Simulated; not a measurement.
One change: `CB[CH](F)[SbH2]` becomes `F[CH]([GeH3])[SbH2]`.

PBE0-D4/def2-TZVP geometries, multiplicity 1. Each molecule was computed in one conformer, which needn't be the lowest.

Elements past krypton have def2 core potentials. Scalar relativity is left out up to krypton. Spin–orbit coupling is left out; it splits and shifts lone-pair levels of the heavy atoms by tenths of an eV.

```csv
property,`CB[CH](F)[SbH2]`
HOMO–LUMO gap (ωB97M-V/def2-TZVPP) / eV,9.97
HOMO–LUMO gap (B3LYP/def2-TZVPP) / eV,5.83
HOMO energy (ωB97M-V/def2-TZVPP) / eV,-9.35
size of the dipole moment (PBE/def2-TZVPP) / D,1.59
HOMO energy (PBE0/def2-TZVPP) / eV,-7.31
zero-point energy (PBE0-D4/def2-TZVP) / kJ/mol,215.9
```

Give the same properties after the change, and the shifts. (Best estimate.)

The calculation gave: 
```csv
property,`F[CH]([GeH3])[SbH2]`,shift
HOMO–LUMO gap (ωB97M-V/def2-TZVPP) / eV,10.15,0.18
HOMO–LUMO gap (B3LYP/def2-TZVPP) / eV,6.06,0.23
HOMO energy (ωB97M-V/def2-TZVPP) / eV,-9.24,0.11
size of the dipole moment (PBE/def2-TZVPP) / D,1.08,-0.51
HOMO energy (PBE0/def2-TZVPP) / eV,-7.19,0.12
zero-point energy (PBE0-D4/def2-TZVP) / kJ/mol,146.8,-69.1
```

With PBE0 the HOMO rises by 0.12 eV and the LUMO rises by 0.33 eV, so the gap widens by about 0.21 eV. PBE moves the HOMO by 0.10 eV and ωB97M-V by 0.11 eV. The zero-point energy changes by -69.1 kJ/mol with -6 modes. Dipoles are sizes alone; their direction can turn.

Positive LUMOs are unbound, so they and the gaps depend on the basis.

B3LYP here is the variant with VWN-RPA as its local correlation; programs differ in this.

Wall-clock times of runs on species here (10 to 12 atoms): PBE0-D4/def2-TZVPP single point (2 runs), 3 to 3.1 s each; B97M-V/def2-TZVPP single point (2 runs), 7.5 s each; wB97M-V/def2-TZVPP single point (2 runs), 9 to 11 s each; PBE0-D4/def2-TZVP relaxation (2 runs), 33 to 60 s each; PBE0-D4/def2-TZVP vibrational analysis (2 runs), 2.2 to 3 min each. They ran on 4 threads (processor not recorded). The program was a development build.
